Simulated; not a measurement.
Results of a calculation; reference values are marked as such.
All-electron atom: Sr in [Ar] 3d10 4s1 4p6 5s2 6s1 (not the ground configuration).

Level of theory: Dirac Kohn-Sham, PBE, spin-unpolarised, spherical densities, finite nucleus; Fermi nuclear charge, rms radius 4.224 fm (a radial shooting solver on a logarithmic mesh with Libxc functionals).

Energy parts (eV):
part                       energy
total                  -86481.107
kinetic                 89080.723
electron-nucleus      -208311.088
Hartree                 35596.147
exchange-correlation    -2846.889

Orbitals (lengths in bohr, moments of r in powers of bohr):
orbital  occ.  eigenvalue (eV)   <1/r>     <r^2>
1s1/2       2        -15942.77   39.00  0.002067
2s1/2       2        -2168.681   8.780   0.03501
2p1/2       2        -1974.693   8.751   0.02669
2p3/2       4        -1906.281   8.411   0.02810
3s1/2       2        -345.3040   2.935    0.2776
3p1/2       2        -274.8443   2.826    0.2817
3p3/2       4        -264.3467   2.745    0.2936
3d3/2       4        -140.6941   2.523    0.2989
3d5/2       6        -138.8597   2.502    0.3031
4s1/2       1         -50.2254   1.015     2.001
4p1/2       2         -32.3383  0.8961     2.536
4p3/2       4         -31.0678  0.8756     2.638
5s1/2       2          -7.0071  0.3551     14.84
6s1/2       1          -1.3440  0.1291     101.4

The highest occupied level is 6s1/2 at -1.344 eV. The density falls to 0.001 e/bohr^3 at r = 4.91 bohr.

Run time: the calculation behind this took 0.13 s of wall time on one thread (processor not recorded).
